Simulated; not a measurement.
```yaml
crystal:
  periodic: [false, false, false]
  atoms:
    - {symbol: C, position_ang: [-0.231663, 0.330554, 2.637144]}
    - {symbol: C, position_ang: [0.125374, 0.269667, -2.959731]}
    - {symbol: C, position_ang: [2.484690, 1.321306, -0.405413]}
    - {symbol: C, position_ang: [1.477127, 2.318341, 0.159332]}
    - {symbol: C, position_ang: [-2.418374, -1.595322, -0.298465]}
    - {symbol: C, position_ang: [-1.585645, -2.332048, 0.749638]}
    - {symbol: Cu, position_ang: [0.043110, -0.165853, -0.338415]}
    - {symbol: N, position_ang: [-1.195554, 0.909284, 2.228892]}
    - {symbol: N, position_ang: [0.187163, -0.803610, -2.415551]}
    - {symbol: N, position_ang: [2.055790, -0.029469, 0.001055]}
    - {symbol: N, position_ang: [0.127600, 1.920859, -0.273370]}
    - {symbol: N, position_ang: [-2.002772, -0.185811, -0.297525]}
    - {symbol: N, position_ang: [-0.152946, -2.078946, 0.505259]}
    - {symbol: S, position_ang: [1.103090, -0.494677, 3.167571]}
    - {symbol: S, position_ang: [0.037822, 1.771828, -3.608924]}
    - {symbol: H, position_ang: [2.125405, -0.172907, 1.036154]}
    - {symbol: H, position_ang: [2.582226, -0.765177, -0.485867]}
    - {symbol: H, position_ang: [3.513662, 1.560981, -0.057340]}
    - {symbol: H, position_ang: [2.474932, 1.372559, -1.514593]}
    - {symbol: H, position_ang: [1.504918, 2.289464, 1.268265]}
    - {symbol: H, position_ang: [1.737988, 3.350906, -0.159958]}
    - {symbol: H, position_ang: [-0.083140, 2.253874, -1.238702]}
    - {symbol: H, position_ang: [-0.588636, 2.216376, 0.405656]}
    - {symbol: H, position_ang: [-2.164875, 0.284993, 0.621520]}
    - {symbol: H, position_ang: [-2.421645, 0.351972, -1.066339]}
    - {symbol: H, position_ang: [-3.503540, -1.721954, -0.086124]}
    - {symbol: H, position_ang: [-2.215605, -2.004903, -1.310165]}
    - {symbol: H, position_ang: [-1.823875, -1.937320, 1.758140]}
    - {symbol: H, position_ang: [-1.834329, -3.415142, 0.750592]}
    - {symbol: H, position_ang: [0.252913, -2.744604, -0.164524]}
    - {symbol: H, position_ang: [0.388747, -2.075233, 1.391796]}
basis:
  gaussian: {orbitals: def2-SVP}
magnetization: {spin_polarized: false, initial_magnetization: 3}
hamiltonian: {xc: {name: rPW86-PBE}, dispersion: d3bj}
accuracy: high
output: {forces: true}
```

```sh
$ dft run in.yaml --threads 2 --pin off --events-out ev --progress --plain --max-ram 20480MiB --backend cuda --devices 0, --max-vram 18GiB
```

Output, abridged:

```
Functional definition: rPW86-PBE
7993 factors; integrals over basis functions are off by at most 1.5e-7 eV
mean field evaluation 1: about -81735.1533 eV, gradient 1.4e2 eV
mean field evaluation 2: about -81735.1280 eV, gradient 1.4e2 eV
mean field evaluation 4: about -81736.4561 eV, gradient 1.1e2 eV
mean field evaluation 8: about -81761.3166 eV, gradient 7.3e1 eV
mean field evaluation 16: about -81781.3516 eV, gradient 2.1e-1 eV
mean field evaluation 32: about -81575.5393 eV, gradient 1.8e2 eV
mean field evaluation 64: about -81773.8846 eV, gradient 4.5e1 eV
mean field evaluation 96: about -81779.9460 eV, gradient 5.2e0 eV
mean field evaluation 128: about -81781.2849 eV, gradient 2.5e0 eV
mean field evaluation 160: about -81728.1597 eV, gradient 1.4e2 eV
mean field -81781.35239946 eV, -3005.4092672885 hartree, gradient 2.4e-8 eV, S^2 3.750000; 10 other end points of the search recorded, 0 dependent functions left out
reference -81781.35242492 eV, -3005.4092682242 hartree; 79, 76 occupied and 236, 239 virtual orbitals, 7993 factors
Total energy: -81782.71742246 eV, -3005.4594309584 hartree
Atom 0 at    -0.231663     0.330554     2.637144 Å, force     1.194195    -0.644585     1.170679 eV/Å
Atom 1 at     0.125374     0.269667    -2.959731 Å, force    -0.307254     0.271977    -0.995475 eV/Å
Atom 2 at     2.484690     1.321306    -0.405413 Å, force     0.083386     0.349205     0.013854 eV/Å
Atom 3 at     1.477127     2.318341     0.159332 Å, force     0.416152     0.078740     0.117309 eV/Å
Atom 4 at    -2.418374    -1.595322    -0.298465 Å, force    -0.082658    -0.381695    -0.043350 eV/Å
Atom 5 at    -1.585645    -2.332048     0.749638 Å, force    -0.433561    -0.068510     0.136909 eV/Å
Atom 6 at     0.043110    -0.165853    -0.338415 Å, force    -0.006315    -0.199218     0.212189 eV/Å
Atom 7 at    -1.195554     0.909284     2.228892 Å, force    -0.916677     0.614265    -0.727157 eV/Å
Atom 8 at     0.187163    -0.803610    -2.415551 Å, force     0.109861    -0.372097     0.509236 eV/Å
Atom 9 at     2.055790    -0.029469     0.001055 Å, force    -0.233587     0.288867     0.107844 eV/Å
Atom 10 at     0.127600     1.920859    -0.273370 Å, force     0.025818    -0.008445    -0.250825 eV/Å
Atom 11 at    -2.002772    -0.185811    -0.297525 Å, force     0.046899    -0.082867     0.173320 eV/Å
Atom 12 at    -0.152946    -2.078946     0.505259 Å, force    -0.062268     0.207000    -0.007163 eV/Å
Atom 13 at     1.103090    -0.494677     3.167571 Å, force    -0.152568     0.113147    -0.090557 eV/Å
Atom 14 at     0.037822     1.771828    -3.608924 Å, force     0.173250     0.103806     0.115648 eV/Å
Atom 15 at     2.125405    -0.172907     1.036154 Å, force     0.195499    -0.059062     0.025956 eV/Å
Atom 16 at     2.582226    -0.765177    -0.485867 Å, force     0.158047    -0.478388    -0.175037 eV/Å
Atom 17 at     3.513662     1.560981    -0.057340 Å, force     0.001005    -0.077543     0.011908 eV/Å
Atom 18 at     2.474932     1.372559    -1.514593 Å, force     0.054210    -0.037487     0.063922 eV/Å
Atom 19 at     1.504918     2.289464     1.268265 Å, force     0.001698     0.021753    -0.081887 eV/Å
Atom 20 at     1.737988     3.350906    -0.159958 Å, force    -0.110413     0.011929    -0.014634 eV/Å
Atom 21 at    -0.083140     2.253874    -1.238702 Å, force    -0.143508     0.066132     0.185599 eV/Å
Atom 22 at    -0.588636     2.216376     0.405656 Å, force    -0.272032     0.108275     0.019970 eV/Å
Atom 23 at    -2.164875     0.284993     0.621520 Å, force    -0.103645     0.045259    -0.081307 eV/Å
Atom 24 at    -2.421645     0.351972    -1.066339 Å, force    -0.145429     0.281723    -0.272309 eV/Å
Atom 25 at    -3.503540    -1.721954    -0.086124 Å, force    -0.001721     0.096900    -0.006663 eV/Å
Atom 26 at    -2.215605    -2.004903    -1.310165 Å, force    -0.011131     0.020290     0.094618 eV/Å
Atom 27 at    -1.823875    -1.937320     1.758140 Å, force    -0.018428    -0.047126    -0.082685 eV/Å
Atom 28 at    -1.834329    -3.415142     0.750592 Å, force     0.106140    -0.010492    -0.027636 eV/Å
Atom 29 at     0.252913    -2.744604    -0.164524 Å, force     0.214840    -0.073182    -0.133248 eV/Å
Atom 30 at     0.388747    -2.075233     1.391796 Å, force     0.220195    -0.138569     0.030969 eV/Å
Dipole moment:    -0.021998    -0.072573     0.106539 e Å
```

Run time 83 s (2 threads of AMD EPYC 7R13 on a shared host and a share (18 GiB) of an NVIDIA H100 80GB HBM3), peak host memory 2.7 GiB.

With spin_polarized false and unpaired electrons the run is restricted open-shell.
